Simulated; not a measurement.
All-electron atom: Mt I in [Rn] 5f14 6d6.75 7s2 7p0.25 (fractional occupations, a model configuration).

All-electron calculation, scalar-relativistic Kohn-Sham, r2SCAN, spin-polarised, spherical densities, finite nucleus; open shells are filled with parallel spins first (spin-orbit coupling, left out, can overturn this in heavy ions); meta-GGA in the generalised Kohn-Sham scheme; Fermi nuclear charge, rms radius 6.02 fm (estimated from 0.836 A^(1/3) + 0.57 fm). Program: a radial shooting solver on a logarithmic mesh with Libxc functionals.

Energy parts (eV):
part                       energy
total                 -1186277.49
kinetic                1534498.90
electron-nucleus      -3129635.67
Hartree                 426473.88
exchange-correlation    -17614.60

Orbitals (lengths in bohr, moments of r in powers of bohr):
| orbital | occ. | eigenvalue (eV) | <r> | <r^4> | <1/r> |
|---|---|---|---|---|---|
| 1s down | 1 | -178651.0 | 0.01033 | 7.408e-08 | 174.5 |
| 1s up | 1 | -178651.0 | 0.01033 | 7.408e-08 | 174.5 |
| 2s up | 1 | -35924.44 | 0.04334 | 9.186e-06 | 41.25 |
| 2s down | 1 | -35924.30 | 0.04334 | 9.186e-06 | 41.25 |
| 2p up | 3 | -27511.29 | 0.04306 | 0.00001058 | 30.23 |
| 2p down | 3 | -27511.16 | 0.04306 | 0.00001058 | 30.23 |
| 3s up | 1 | -9569.147 | 0.1128 | 0.0003253 | 14.81 |
| 3s down | 1 | -9569.127 | 0.1128 | 0.0003253 | 14.81 |
| 3p up | 3 | -7309.811 | 0.1216 | 0.0004642 | 11.82 |
| 3p down | 3 | -7309.787 | 0.1216 | 0.0004641 | 11.82 |
| 3d up | 5 | -5852.326 | 0.1120 | 0.0003724 | 10.67 |
| 3d down | 5 | -5852.245 | 0.1120 | 0.0003724 | 10.67 |
| 4s up | 1 | -2695.494 | 0.2409 | 0.006106 | 6.476 |
| 4s down | 1 | -2695.404 | 0.2409 | 0.006106 | 6.476 |
| 4p up | 3 | -1962.103 | 0.2679 | 0.009606 | 5.355 |
| 4p down | 3 | -1962.044 | 0.2679 | 0.009605 | 5.355 |
| 4d up | 5 | -1404.556 | 0.2768 | 0.01173 | 4.797 |
| 4d down | 5 | -1404.470 | 0.2768 | 0.01173 | 4.797 |
| 4f up | 7 | -875.7496 | 0.2640 | 0.01094 | 4.438 |
| 4f down | 7 | -875.6561 | 0.2640 | 0.01094 | 4.439 |
| 5s up | 1 | -676.7815 | 0.4802 | 0.09207 | 3.035 |
| 5s down | 1 | -676.4906 | 0.4802 | 0.09213 | 3.035 |
| 5p up | 3 | -436.7779 | 0.5516 | 0.1640 | 2.514 |
| 5p down | 3 | -436.5456 | 0.5517 | 0.1641 | 2.513 |
| 5d up | 5 | -236.3938 | 0.6253 | 0.2893 | 2.143 |
| 5d down | 5 | -236.2049 | 0.6252 | 0.2887 | 2.142 |
| 6s up | 1 | -115.0846 | 1.005 | 1.806 | 1.351 |
| 6s down | 1 | -114.2328 | 0.9995 | 1.754 | 1.360 |
| 6p up | 3 | -53.6681 | 1.267 | 4.801 | 1.032 |
| 5f up | 7 | -51.9704 | 0.7765 | 0.8808 | 1.678 |
| 6p down | 3 | -51.7467 | 1.254 | 4.619 | 1.045 |
| 5f down | 7 | -51.5793 | 0.7729 | 0.8519 | 1.684 |
| 7s up | 1 | -9.7306 | 2.606 | 91.87 | 0.4895 |
| 7s down | 1 | -7.9419 | 2.737 | 115.0 | 0.4622 |
| 6d up | 5 | -7.8750 | 1.930 | 35.05 | 0.6702 |
| 6d down | 1.75 | -5.4662 | 1.996 | 44.82 | 0.6571 |
| 7p up | 0.25 | -1.3519 | 4.595 | 1256 | 0.2800 |

The highest occupied level is 7p up at -1.352 eV. Spin moment in Bohr magnetons: 3.5. The electron density at the nucleus is 3.074e+07 e/bohr^3 (large components only). The spin density at the nucleus is 49.1 e/bohr^3 (1s 0.4, 2s -11.5, 3s 6.5, 4s 13.3, 5s -0.3, 6s -160.4, 7s 201.2).

Run time: the run behind this needed 0.37 s of wall time on one thread (processor not recorded).
